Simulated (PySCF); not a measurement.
The multiplicity was assumed; other spin states weren't computed.

B3LYP has the VWN-RPA correlation part, as in Gaussian. 

```xyz
25

Cr     0.0033     0.0004     0.1997
C      1.7391     0.1471     1.2220
H      1.4032     0.0128     2.2723
H      2.5591    -0.5564     0.9936
H      2.0744     1.1948     1.0764
C     -0.9629     1.4180     1.2656
H     -0.7702     2.4826     1.0443
H     -2.0415     1.1856     1.1468
H     -0.6499     1.1820     2.3050
C     -0.7120    -1.5579     1.2670
H     -1.7364    -1.9203     1.0698
H      0.0244    -2.3746     1.1178
H     -0.6350    -1.1814     2.3092
C      1.4510    -0.2059    -1.3099
H      1.8042    -1.2275    -1.0545
H      1.1170    -0.1756    -2.3606
H      2.2659     0.5259    -1.1500
C     -0.5822     1.3750    -1.2786
H      0.1327     2.1888    -1.0329
H     -0.4702     1.0831    -2.3364
H     -1.6187     1.7126    -1.0864
C     -0.9346    -1.1764    -1.2676
H     -1.9898    -0.9666    -0.9911
H     -0.7660    -0.9210    -2.3273
H     -0.7047    -2.2451    -1.0943
```

Charge 0, multiplicity 1.

Task: Give the Mulliken and meta-Löwdin atomic charges from B3LYP-D3(BJ)/def2-TZVP // PBE-D3(BJ)/def2-SVP (PySCF).

Result: 
```tsv
atom	Mulliken (e)	meta-Löwdin (e)
Cr1	0.62	1.09
C2	-0.56	-0.56
H3	0.12	0.11
H4	0.13	0.12
H5	0.14	0.11
C6	-0.56	-0.56
H7	0.13	0.12
H8	0.14	0.11
H9	0.12	0.11
C10	-0.56	-0.56
H11	0.13	0.12
H12	0.14	0.11
H13	0.12	0.11
C14	-0.40	-0.45
H15	0.13	0.11
H16	0.10	0.10
H17	0.12	0.10
C18	-0.40	-0.45
H19	0.13	0.11
H20	0.10	0.10
H21	0.12	0.10
C22	-0.40	-0.45
H23	0.13	0.11
H24	0.10	0.10
H25	0.12	0.10
```
